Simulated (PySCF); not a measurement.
Isomers of C5H9NOSi, one GFN2-xTB conformer each. Single-point energies are computed at PBE0/pcSseg-1 (PySCF, gas phase, no added dispersion term), electronic only.

```json
{"SMILES": "N#C[C@H]1CC[SiH2]OC1", "GFN2-xTB relative energy (kcal/mol)": "3.3"}
{"SMILES": "N#CCO[SiH]1CCC1", "GFN2-xTB relative energy (kcal/mol)": "34.6"}
{"SMILES": "CO[C@@H]1C[C@@]1([SiH3])C#N", "GFN2-xTB relative energy (kcal/mol)": "54.3"}
{"SMILES": "C=CN1[SiH2]CCC1=O", "GFN2-xTB relative energy (kcal/mol)": "0.0"}
{"SMILES": "CC(/C=N\\[SiH3])=C/C=O", "GFN2-xTB relative energy (kcal/mol)": "42.9"}
{"SMILES": "N#CC[C@@H]1CCO[SiH2]1", "GFN2-xTB relative energy (kcal/mol)": "5.9"}
```

Conformers: `[N:1]#[C:2][C@H:3]1[CH2:4][CH2:5][SiH2:6][O:7][CH2:8]1` with C2–C3–C4–C5 -169°, C3–C4–C5–Si6 -54°, C4–C5–Si6–O7 36°, C5–Si6–O7–C8 -35°; `[N:1]#[C:2][CH2:3][O:4][SiH:5]1[CH2:6][CH2:7][CH2:8]1` with C2–C3–O4–Si5 175°, C3–O4–Si5–C6 95°, O4–Si5–C6–C7 120°, Si5–C6–C7–C8 -15°, C6–C7–C8–Si5 15°, O4–Si5–C8–C7 -130°; `[CH3:1][O:2][C@@H:3]1[CH2:4][C@@:5]1([SiH3:6])[C:7]#[N:8]` with C1–O2–C3–C4 160°; `[CH2:1]=[CH:2][N:3]1[SiH2:4][CH2:5][CH2:6][C:7]1=[O:8]` with C1–C2–N3–Si4 5°, C2–N3–Si4–C5 171°, N3–Si4–C5–C6 18°, Si4–C5–C6–C7 -23°, C5–C6–C7–O8 -162°; `[CH3:1][C:2](/[CH:3]=[N:4]\[SiH3:5])=[CH:6]/[CH:7]=[O:8]` with C1–C2–C3–N4 120°, C2–C6–C7–O8 177°; `[N:1]#[C:2][CH2:3][C@@H:4]1[CH2:5][CH2:6][O:7][SiH2:8]1` with C2–C3–C4–C5 -63°, C3–C4–C5–C6 -85°, C4–C5–C6–O7 -37°, C5–C6–O7–Si8 21°, C6–O7–Si8–C4 0°.

**Question.** What does PBE0/pcSseg-1 give for the same structures?

**Answer.** 
```
                     SMILES  PBE0/pcSseg-1 E (Eh)  PBE0/pcSseg-1 (kcal/mol)  GFN2-xTB (kcal/mol)  point group
          C=CN1[SiH2]CCC1=O            -614.89397                       0.0                  0.0           C1
       N#C[C@H]1CC[SiH2]OC1            -614.88269                       7.1                  3.3           C1
      N#CC[C@@H]1CCO[SiH2]1            -614.87631                      11.1                  5.9           C1
            N#CCO[SiH]1CCC1            -614.85345                      25.4                 34.6           C1
      CC(/C=N\[SiH3])=C/C=O            -614.81650                      48.6                 42.9           C1
CO[C@@H]1C[C@@]1([SiH3])C#N            -614.79798                      60.2                 54.3           C1
```

Both levels put the same isomer lowest; measured from each level's own lowest isomer, the values differ by up to 9.2 kcal/mol (N#CCO[SiH]1CCC1: 34.6 against 25.4). As drawn, the lowest has a C=O bond, a C(=O)–N unit and a C=C bond outside aromatic rings, which the highest lacks; the highest has a three-membered ring and a C≡N group, which the lowest lacks.

**Question.** Which frontier levels, dipoles and rotational constants go with these structures?

**Answer.** 
```
                     SMILES  HOMO (eV, PBE0/pcSseg-1)  LUMO (eV)  dipole (D)       A, B, C (MHz)
          C=CN1[SiH2]CCC1=O                     -6.77      -0.18        3.64    2423, 1762, 1052
       N#C[C@H]1CC[SiH2]OC1                     -8.20       0.25        3.50   3889, 1138, 928.5
      N#CC[C@@H]1CCO[SiH2]1                     -8.21       0.11        2.65   3715, 1089, 937.4
            N#CCO[SiH]1CCC1                     -7.97      -0.11        4.05  5368, 738.9, 713.7
      CC(/C=N\[SiH3])=C/C=O                     -7.19      -2.17        3.80   1730, 1435, 889.2
CO[C@@H]1C[C@@]1([SiH3])C#N                     -7.75       0.24        3.67    2159, 1349, 1118
```

Time and hardware: 6 timed runs behind this (PBE0/pcSseg-1 NMR shielding; inputs of 17 atoms) took 36 to 84 s of wall time each (median 60 s), on one thread of various AMD EPYC, Arm Neoverse and Intel Xeon processors (where recorded). Some hosts were shared, so the times are rough.
